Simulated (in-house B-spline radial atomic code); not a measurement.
Whole-atom quantities along the 21-electron series, configuration 1s2 2s2 2p6 3s2 3p6 3d3/2(3). Breit and QED terms are first order and not part of the total energy; the density at the nucleus is averaged over the nuclear charge. Computed with a radial B-spline atomic code at the basis-set limit: Dirac-Hartree-Fock, jj configuration that fills j = l - 1/2 first, finite nuclei.

For ions that NIST doesn't list, the configuration is carried over from the isoelectronic series.

```
  ion    Z  E/Z² (Eh)  Σ<r²> (bohr²)  n(0)/Z³ (bohr⁻³)  Lamb diamagnetic shielding (ppm)  repulsion over attraction  Breit energy (eV)  vacuum polarisation (eV)
Es78+   99    -2.7205        0.22158             9.857                             11628                   0.037535            1128.35                   -335.89
Fm79+  100    -2.7325        0.21567            10.362                             11849                    0.03701            1170.01                   -357.78
Md80+  101    -2.7447        0.20994            10.935                           12076.2                   0.036489            1213.04                   -381.29
No81+  102    -2.7571        0.20441            11.548                           12309.6                   0.035972            1257.45                   -406.43
Lr82+  103    -2.7697        0.19904             12.14                           12548.6                   0.035463            1303.24                   -433.04
Rf83+  104    -2.7827        0.19385            12.836                           12795.1                   0.034956            1350.59                   -461.79
Db84+  105    -2.7959        0.18882             13.58                           13048.9                   0.034454             1399.5                   -492.58
Sg85+  106    -2.8094        0.18394            14.377                           13310.3                   0.033955            1450.04                   -525.56
Bh86+  107    -2.8232        0.17921            15.232                           13579.8                    0.03346            1502.28                   -560.92
Hs87+  108    -2.8374        0.17462            16.179                           13858.3                   0.032967            1556.32                   -599.02
Mt88+  109    -2.8518        0.17017            17.051                           14143.8                   0.032482            1612.06                    -639.1
Ds89+  110    -2.8666        0.16585            18.032                           14439.3                   0.031999            1669.77                   -682.35
Rg90+  111    -2.8819        0.16165            19.172                           14746.3                   0.031516             1729.6                   -729.34
Cn91+  112    -2.8975        0.15757             20.34                           15063.2                   0.031037             1791.5                    -779.5
Fl93+  114    -2.9299        0.14977            22.961                           15732.3                   0.030086            1922.11                   -891.61
Mc94+  115    -2.9469        0.14603            24.484                           16086.9                   0.029611            1991.14                   -954.63
Lv95+  116    -2.9642        0.14239            26.045                           16454.1                   0.029141            2062.67                     -1022
Ts96+  117    -2.9822        0.13885            27.783                             16837                   0.028671            2137.02                  -1095.07
Og97+  118    -3.0006        0.13541            29.659                           17235.7                   0.028202            2214.28                  -1173.96
```

(1) With what power of Z does the column «vacuum polarisation (eV)» change over this range?

Results:

(1) A fit of the logarithm of its size against log Z from Z = 99 to 118 has slope 7.12.

Cost: 19 timed runs behind this needed 0.19 to 0.6 s of wall time each (median 0.26 s), on one thread (processor not recorded).
